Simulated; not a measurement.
# Nudged elastic band run: F$_{4}$GeH$_{3}$P

Input file:

```yaml
crystal:
  periodic: [false, false, false]
  atoms:
    - { symbol: Ge, position_ang: [0.409055, -0.071539, -0.138346] }
    - { symbol: F, position_ang: [0.702829, -0.070512, 1.564469] }
    - { symbol: F, position_ang: [1.909705, 0.10026, -0.973513] }
    - { symbol: F, position_ang: [-0.623739, 1.248958, -0.549768] }
    - { symbol: F, position_ang: [-0.328661, -1.561658, -0.605895] }
    - { symbol: P, position_ang: [-3.185622, 0.234667, 1.341687] }
    - { symbol: H, position_ang: [-2.67856, -0.718931, 0.38641] }
    - { symbol: H, position_ang: [-3.621071, -0.812728, 2.233557] }
    - { symbol: H, position_ang: [-1.910834, 0.339382, 2.007698] }
basis:
  gaussian: { orbitals: def2-SVP }
hamiltonian:
  xc: blyp
  dispersion: d4
neb:
  order_check: false
  images: 5
  f_tol: 0.05
  max_iterations: 60
  final_atoms:
    - { symbol: Ge, position_ang: [-0.66230612, -0.27045924, -0.15951824] }
    - { symbol: F, position_ang: [-0.49885649, 1.09321654, 2.35755635] }
    - { symbol: F, position_ang: [0.66238394, -1.27739213, 0.36970635] }
    - { symbol: F, position_ang: [0.0140613, 1.38255507, -0.10728526] }
    - { symbol: F, position_ang: [-0.80434895, -0.56368031, -1.87713291] }
    - { symbol: P, position_ang: [-2.69789668, -0.43204318, 0.96316413] }
    - { symbol: H, position_ang: [-3.07703012, -1.56126233, 0.1460541] }
    - { symbol: H, position_ang: [-2.0903743, -1.25613794, 1.97129232] }
    - { symbol: H, position_ang: [-0.17253057, 1.57310251, 1.60246217] }
  initial_path:
    images:
      - { positions_ang: [[0.409055, -0.071539, -0.138346], [0.702829, -0.070512, 1.564469], [1.909705, 0.10026, -0.973513], [-0.623739, 1.248958, -0.549768], [-0.328661, -1.561658, -0.605895], [-3.185622, 0.234667, 1.341687], [-2.67856, -0.718931, 0.38641], [-3.621071, -0.812728, 2.233557], [-1.910834, 0.339382, 2.007698]] }
      - { positions_ang: [[0.27309505, -0.04700732, -0.09136279], [0.46451508, -0.02817352, 1.72025594], [1.80272772, 0.07160671, -0.83132273], [-0.68571863, 1.28052063, -0.56595079], [-0.47343565, -1.50669266, -0.57875702], [-2.93795586, 0.15039248, 1.16040879], [-2.84856037, -0.79186553, 0.26228507], [-3.24538264, -0.67825078, 2.2096803], [-1.67618271, 0.23736901, 1.98106223]] }
      - { positions_ang: [[0.13713511, -0.02247564, -0.04437957], [0.22620116, 0.01416495, 1.87604288], [1.69575045, 0.04295341, -0.68913246], [-0.74769827, 1.31208326, -0.58213357], [-0.6182103, -1.45172733, -0.55161905], [-2.69028972, 0.06611797, 0.97913058], [-3.01856074, -0.86480007, 0.13816013], [-2.86969428, -0.54377357, 2.18580361], [-1.44153141, 0.13535601, 1.95442646]] }
      - { positions_ang: [[0.00117516, 0.00205604, 0.00260364], [-0.01211275, 0.05650343, 2.03182983], [1.58877317, 0.01430012, -0.54694219], [-0.8096779, 1.34364589, -0.59831636], [-0.76298495, -1.39676199, -0.52448107], [-2.44262358, -0.01815655, 0.79785237], [-3.18856111, -0.9377346, 0.0140352], [-2.49400592, -0.40929635, 2.16192691], [-1.20688012, 0.03334302, 1.92779069]] }
      - { positions_ang: [[-0.21998527, -0.08878239, -0.05143699], [-0.17436067, 0.40207446, 2.14040533], [1.27997676, -0.41626397, -0.24139268], [-0.53509817, 1.35661562, -0.43463933], [-0.77677295, -1.1190681, -0.97536502], [-2.52771461, -0.15611876, 0.85295629], [-3.15138411, -1.14557718, 0.0580415], [-2.35946205, -0.69157688, 2.09838205], [-0.86209693, 0.54659618, 1.81934785]] }
      - { positions_ang: [[-0.4411457, -0.17962081, -0.10547762], [-0.33660858, 0.7476455, 2.24898084], [0.97118035, -0.84682805, 0.06415683], [-0.26051844, 1.36958534, -0.27096229], [-0.79056095, -0.8413742, -1.42624896], [-2.61280565, -0.29408097, 0.90806021], [-3.11420712, -1.35341975, 0.1020478], [-2.22491817, -0.97385741, 2.03483718], [-0.51731375, 1.05984935, 1.71090501]] }
      - { positions_ang: [[-0.66230612, -0.27045924, -0.15951824], [-0.49885649, 1.09321654, 2.35755635], [0.66238394, -1.27739213, 0.36970635], [0.0140613, 1.38255507, -0.10728526], [-0.80434895, -0.56368031, -1.87713291], [-2.69789668, -0.43204318, 0.96316413], [-3.07703012, -1.56126233, 0.1460541], [-2.0903743, -1.25613794, 1.97129232], [-0.17253057, 1.57310251, 1.60246217]] }
```

Command:

```bash
$ dft run input.yaml --threads 4 --pin off --max-ram 5120MiB --backend cpu --events-out ev --progress --plain --runs-dir out
```

Output, in part (warnings, iteration lines, the closing report on the highest movable image, with atoms numbered from 0):

```
NEB end point (image 0): max|allowed force component| = 2.893e-2 eV/Å (the criterion of neb.relax_end_points is 1.000e-2)
NEB end point (image 6): max|allowed force component| = 2.850e-2 eV/Å (the criterion of neb.relax_end_points is 1.000e-2)
NEB iter   1: max|band force component| = 4.286e1 eV/Å  barrier→ = 8.5396 eV  barrier← = 8.6528 eV  Δτ_max = 0.2000 Å  (198 SCF iters)
NEB iter   2: max|band force component| = 5.365e0 eV/Å  barrier→ = 2.5734 eV  barrier← = 2.6866 eV  Δτ_max = 0.2000 Å  (164 SCF iters)
NEB iter   3: max|band force component| = 2.749e0 eV/Å  barrier→ = 1.9940 eV  barrier← = 2.1071 eV  Δτ_max = 0.2000 Å  (162 SCF iters)
NEB iter   4: max|band force component| = 2.172e0 eV/Å  barrier→ = 1.6607 eV  barrier← = 1.7738 eV  Δτ_max = 0.1978 Å  (157 SCF iters)
NEB iter   5: max|band force component| = 1.110e0 eV/Å  barrier→ = 1.3368 eV  barrier← = 1.4500 eV  Δτ_max = 0.1968 Å  (159 SCF iters)
NEB iter   6: max|band force component| = 1.139e0 eV/Å  barrier→ = 1.2182 eV  barrier← = 1.3313 eV  Δτ_max = 0.0994 Å  (150 SCF iters)
NEB iter   7: max|band force component| = 9.761e-1 eV/Å  barrier→ = 1.1263 eV  barrier← = 1.2394 eV  Δτ_max = 0.0996 Å  (143 SCF iters)
NEB iter   8: max|band force component| = 6.532e-1 eV/Å  barrier→ = 1.0528 eV  barrier← = 1.1660 eV  CI = image 3  Δτ_max = 0.1004 Å  (142 SCF iters)
NEB iter   9: max|band force component| = 7.808e-1 eV/Å  barrier→ = 1.1724 eV  barrier← = 1.2855 eV  CI = image 3  Δτ_max = 0.2000 Å  (136 SCF iters)
NEB iter  10: max|band force component| = 1.274e0 eV/Å  barrier→ = 1.4591 eV  barrier← = 1.5722 eV  CI = image 3  Δτ_max = 0.0999 Å  (147 SCF iters)
NEB iter  11: max|band force component| = 1.236e0 eV/Å  barrier→ = 1.4783 eV  barrier← = 1.5914 eV  CI = image 3  Δτ_max = 0.2000 Å  (141 SCF iters)
NEB iter  12: max|band force component| = 1.019e0 eV/Å  barrier→ = 1.5548 eV  barrier← = 1.6680 eV  CI = image 3  Δτ_max = 0.1969 Å  (157 SCF iters)
NEB iter  13: max|band force component| = 6.517e-1 eV/Å  barrier→ = 1.5699 eV  barrier← = 1.6831 eV  CI = image 3  Δτ_max = 0.2000 Å  (153 SCF iters)
NEB iter  14: max|band force component| = 6.480e-1 eV/Å  barrier→ = 1.5522 eV  barrier← = 1.6654 eV  CI = image 3  Δτ_max = 0.1981 Å  (146 SCF iters)
NEB iter  15: max|band force component| = 3.048e-1 eV/Å  barrier→ = 1.5103 eV  barrier← = 1.6234 eV  CI = image 3  Δτ_max = 0.1961 Å  (149 SCF iters)
NEB iter  16: max|band force component| = 2.623e-1 eV/Å  barrier→ = 1.5027 eV  barrier← = 1.6159 eV  CI = image 3  Δτ_max = 0.1933 Å  (147 SCF iters)
NEB iter  17: max|band force component| = 3.265e-1 eV/Å  barrier→ = 1.5009 eV  barrier← = 1.6140 eV  CI = image 3  Δτ_max = 0.0990 Å  (150 SCF iters)
NEB iter  18: max|band force component| = 2.246e-1 eV/Å  barrier→ = 1.4999 eV  barrier← = 1.6131 eV  CI = image 3  Δτ_max = 0.1006 Å  (139 SCF iters)
NEB iter  19: max|band force component| = 1.802e-1 eV/Å  barrier→ = 1.4992 eV  barrier← = 1.6124 eV  CI = image 3  Δτ_max = 0.1000 Å  (145 SCF iters)
NEB iter  20: max|band force component| = 1.008e-1 eV/Å  barrier→ = 1.4988 eV  barrier← = 1.6119 eV  CI = image 3  Δτ_max = 0.0987 Å  (141 SCF iters)
NEB iter  21: max|band force component| = 9.949e-2 eV/Å  barrier→ = 1.4983 eV  barrier← = 1.6114 eV  CI = image 3  Δτ_max = 0.0983 Å  (139 SCF iters)
NEB iter  22: max|band force component| = 1.349e-1 eV/Å  barrier→ = 1.4977 eV  barrier← = 1.6109 eV  CI = image 3  Δτ_max = 0.0496 Å  (139 SCF iters)
NEB iter  23: max|band force component| = 1.032e-1 eV/Å  barrier→ = 1.4971 eV  barrier← = 1.6102 eV  CI = image 3  Δτ_max = 0.0500 Å  (137 SCF iters)
NEB iter  24: max|band force component| = 1.148e-1 eV/Å  barrier→ = 1.4962 eV  barrier← = 1.6094 eV  CI = image 3  Δτ_max = 0.0251 Å  (140 SCF iters)
NEB iter  25: max|band force component| = 1.054e-1 eV/Å  barrier→ = 1.4954 eV  barrier← = 1.6085 eV  CI = image 3  Δτ_max = 0.0500 Å  (137 SCF iters)
NEB iter  26: max|band force component| = 9.845e-2 eV/Å  barrier→ = 1.4945 eV  barrier← = 1.6077 eV  CI = image 3  Δτ_max = 0.0989 Å  (137 SCF iters)
NEB iter  27: max|band force component| = 1.036e-1 eV/Å  barrier→ = 1.4937 eV  barrier← = 1.6068 eV  CI = image 3  Δτ_max = 0.0991 Å  (138 SCF iters)
NEB iter  28: max|band force component| = 1.188e-1 eV/Å  barrier→ = 1.4930 eV  barrier← = 1.6061 eV  CI = image 3  Δτ_max = 0.0993 Å  (139 SCF iters)
NEB iter  29: max|band force component| = 1.206e-1 eV/Å  barrier→ = 1.4923 eV  barrier← = 1.6054 eV  CI = image 3  Δτ_max = 0.1002 Å  (138 SCF iters)
NEB iter  30: max|band force component| = 1.147e-1 eV/Å  barrier→ = 1.4916 eV  barrier← = 1.6047 eV  CI = image 3  Δτ_max = 0.0502 Å  (139 SCF iters)
NEB iter  31: max|band force component| = 1.060e-1 eV/Å  barrier→ = 1.4908 eV  barrier← = 1.6039 eV  CI = image 3  Δτ_max = 0.0503 Å  (137 SCF iters)
NEB iter  32: max|band force component| = 8.911e-2 eV/Å  barrier→ = 1.4896 eV  barrier← = 1.6028 eV  CI = image 3  Δτ_max = 0.0502 Å  (137 SCF iters)
NEB iter  33: max|band force component| = 5.576e-2 eV/Å  barrier→ = 1.4881 eV  barrier← = 1.6012 eV  CI = image 3  Δτ_max = 0.0504 Å  (138 SCF iters)
NEB iter  34: max|band force component| = 5.084e-2 eV/Å  barrier→ = 1.4869 eV  barrier← = 1.6001 eV  CI = image 3  Δτ_max = 0.0503 Å  (140 SCF iters)
NEB iter  35: max|band force component| = 7.055e-2 eV/Å  barrier→ = 1.4857 eV  barrier← = 1.5989 eV  CI = image 3  Δτ_max = 0.0251 Å  (139 SCF iters)
NEB iter  36: max|band force component| = 3.975e-2 eV/Å  barrier→ = 1.4847 eV  barrier← = 1.5978 eV  CI = image 3  Δτ_max = 0.0000 Å  (281 SCF iters)
Total energy: -76707.32740407 eV, -2818.9422880056 hartree
Atom 0 at    -0.287656    -0.106951     0.070527 Å, force     0.023755     0.001683     0.031427 eV/Å
Atom 1 at    -0.002342     0.982435     1.681651 Å, force     0.009264     0.009318    -0.028313 eV/Å
Atom 2 at     1.397356    -0.548576     0.110595 Å, force    -0.003819    -0.009647     0.008462 eV/Å
Atom 3 at    -0.555252     1.223788    -1.020221 Å, force    -0.010590    -0.004437    -0.000212 eV/Å
Atom 4 at    -0.880837    -1.528748    -0.793270 Å, force    -0.004552     0.013291    -0.018211 eV/Å
Atom 5 at    -2.545463    -0.286266     1.612350 Å, force     0.016990     0.012490     0.010328 eV/Å
Atom 6 at    -3.028370     0.070477     0.315514 Å, force     0.000619     0.000334    -0.000032 eV/Å
Atom 7 at    -2.257901    -1.663833     1.374173 Å, force     0.003356    -0.002119     0.000422 eV/Å
Atom 8 at    -1.166433     0.545573     1.914980 Å, force    -0.035023    -0.020913    -0.003871 eV/Å
Dipole moment:    -0.604506    -0.098909     0.426543 e Å
```

The forces met the threshold. The profile has 2 maxima (images 3, 5) with wells between them (image 4): this band takes more than one step, which may be the mechanism or a detour left from its start path. A structure lower than the first end lies on the path between it and the top, so the climb from that side starts below the end, which may itself be a saddle point or a shallow side well. Neighbouring images differ by up to 1.6 eV, so the band resolves the path poorly. A vibrational analysis at the climbing image gives one clearly imaginary mode, 875i cm⁻¹: a first-order saddle point. The orbitals stay closed-shell, which can raise the energy where a bond breaks towards radicals; this wasn't checked here.

Final band (atoms are numbered from 1 in the order of the input):

```tsv
image	path coordinate (Å)	energy (kcal/mol)	Ge1–F2 (Å)	P6–H9 (Å)	Ge1–P6 (Å)
0	0.00	0.0	1.73	1.44	3.90
1	2.11	-0.4	1.73	1.44	3.91
2	4.22	-0.9	1.73	1.44	3.89
3	6.33	34.2	1.97	1.64	2.74
4	8.66	-1.5	2.80	3.23	2.33
5	10.99	-0.4	3.09	3.34	2.33
6	13.32	-2.6	2.87	3.29	2.33
```

The run took 4 min on 4 threads of Arm Neoverse V2, on a shared host, peak memory 0.18 GiB.
